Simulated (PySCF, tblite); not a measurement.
Isomers of C5H8O4Si. Level: GFN2-xTB in tblite, geometry and Hessian alike; calculated harmonic values, unscaled, isolated species. Against measured fundamentals such values can be off by several per cent, at times by over 20. Modes of hydrogen on silicon can be 10 to 20 % off. One conformer each.

Electronic energies: PBE0/pcSseg-1 single points on the GFN2-xTB geometries (PySCF, gas phase).

```tsv
SMILES	electronic energy, lowest = 0 (kJ/mol)
C[SiH2]C(=O)O[C@H]1CC(=O)O1	62.9
O=CO/C=C\[C@H]1CO[SiH2]O1	6.1
C[SiH2]C(=O)O[C@@H]1OCC1=O	174.5
CC(=O)O[SiH2]OC(C)=C=O	0.0
```

Task: How do GFN2-xTB zero-point energies change the relative energies?

Result: 
```json
{"SMILES": "CC(=O)O[SiH2]OC(C)=C=O", "ZPE (kJ/mol)": "322.1", "of it from modes above 1550 cm⁻¹": "160.7", "electronic (kJ/mol)": "0.0", "with ZPE, lowest = 0 (kJ/mol)": "0.0", "lowest mode (cm⁻¹)": "21", "rings": "0"}
{"SMILES": "O=CO/C=C\\[C@H]1CO[SiH2]O1", "ZPE (kJ/mol)": "329.7", "of it from modes above 1550 cm⁻¹": "155.7", "electronic (kJ/mol)": "6.1", "with ZPE, lowest = 0 (kJ/mol)": "13.7", "lowest mode (cm⁻¹)": "17", "rings": "1"}
{"SMILES": "C[SiH2]C(=O)O[C@H]1CC(=O)O1", "ZPE (kJ/mol)": "322.1", "of it from modes above 1550 cm⁻¹": "157.4", "electronic (kJ/mol)": "62.9", "with ZPE, lowest = 0 (kJ/mol)": "62.9", "lowest mode (cm⁻¹)": "18", "rings": "1"}
{"SMILES": "C[SiH2]C(=O)O[C@@H]1OCC1=O", "ZPE (kJ/mol)": "318.6", "of it from modes above 1550 cm⁻¹": "155.7", "electronic (kJ/mol)": "174.5", "with ZPE, lowest = 0 (kJ/mol)": "171.0", "lowest mode (cm⁻¹)": "12i", "rings": "1"}
```

The zero-point energies span 11.1 kJ/mol, from `C[SiH2]C(=O)O[C@@H]1OCC1=O` to `O=CO/C=C\[C@H]1CO[SiH2]O1`. Slightly imaginary modes are left out of the zero-point energy: `C[SiH2]C(=O)O[C@@H]1OCC1=O` 12.0i cm⁻¹. The order is unchanged.

Task: And how do the electronic energies of GFN2-xTB itself compare?

Result: `CC(=O)O[SiH2]OC(C)=C=O` 0.0; `O=CO/C=C\[C@H]1CO[SiH2]O1` 3.4; `C[SiH2]C(=O)O[C@H]1CC(=O)O1` 244.2; `C[SiH2]C(=O)O[C@@H]1OCC1=O` 335.8 kJ/mol, lowest = 0. Against the energies above, taken from the same isomer `CC(=O)O[SiH2]OC(C)=C=O`, the largest difference is 181.3 kJ/mol.

Wall time of the runs with 18 atoms in the input: PBE0/pcSseg-1 NMR shielding in PySCF (4 runs), 80 to 98 s each. They ran on one thread of Arm Neoverse N1. The hosts were shared, so the times are rough.
